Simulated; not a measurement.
Te27+, 25 electrons, occupied as [Ar] 3d7.

Calculated with a radial shooting solver on a logarithmic mesh with Libxc functionals: Dirac Kohn-Sham, PBEsol, spin-unpolarised, spherical densities, finite nucleus; open shells are shared between the two j in proportion to 2j + 1; Fermi nuclear charge, rms radius 4.7423 fm.

Energy parts (hartree):
| part | energy |
|---|---|
| total | -6372.24607 |
| kinetic | 6758.80447 |
| electron-nucleus | -14479.76988 |
| Hartree | 1486.33460 |
| exchange-correlation | -137.61526 |

Orbitals (lengths in bohr, moments of r in powers of bohr):
| orbital | occ. | eigenvalue (hartree) | <r^2> | small-component weight |
|---|---|---|---|---|
| 1s1/2 | 2 | -1199.699 | 0.001049 | 3.66e-02 |
| 2s1/2 | 2 | -215.9400 | 0.01675 | 7.85e-03 |
| 2p1/2 | 2 | -204.9875 | 0.01239 | 7.87e-03 |
| 2p3/2 | 4 | -194.8373 | 0.01366 | 7.49e-03 |
| 3s1/2 | 2 | -69.49236 | 0.1094 | 2.51e-03 |
| 3p1/2 | 2 | -65.10228 | 0.1028 | 2.46e-03 |
| 3p3/2 | 4 | -63.00703 | 0.1095 | 2.36e-03 |
| 3d3/2 | 2.8 | -55.58177 | 0.08810 | 2.25e-03 |
| 3d5/2 | 4.2 | -55.12141 | 0.08993 | 2.22e-03 |

The highest occupied level is 3d5/2 at -1499.9 eV. For comparison, the ionisation energy in NIST's Atomic Spectra Database is 1538 eV (theoretical). In exact Kohn-Sham theory the highest level is minus the ionisation energy, but local and semilocal functionals leave it too shallow, through self-interaction and a potential that decays too fast; potentials with the right tail come closer. Summed over all electrons, <r^2> = 1.602 bohr^2, which gives a Langevin (diamagnetic) susceptibility term of -1.27 x 10^-6 cm^3/mol. The density falls to 0.001 e/bohr^3 at r = 0.95 bohr. The electron density at the nucleus is 2.272e+05 e/bohr^3.

Beside tabulated values, note that spin-unpolarised runs miss the spin-polarisation part of the exchange energy of open shells.

Cost: the run behind this took 0.07 s of wall time on one thread (processor not recorded).
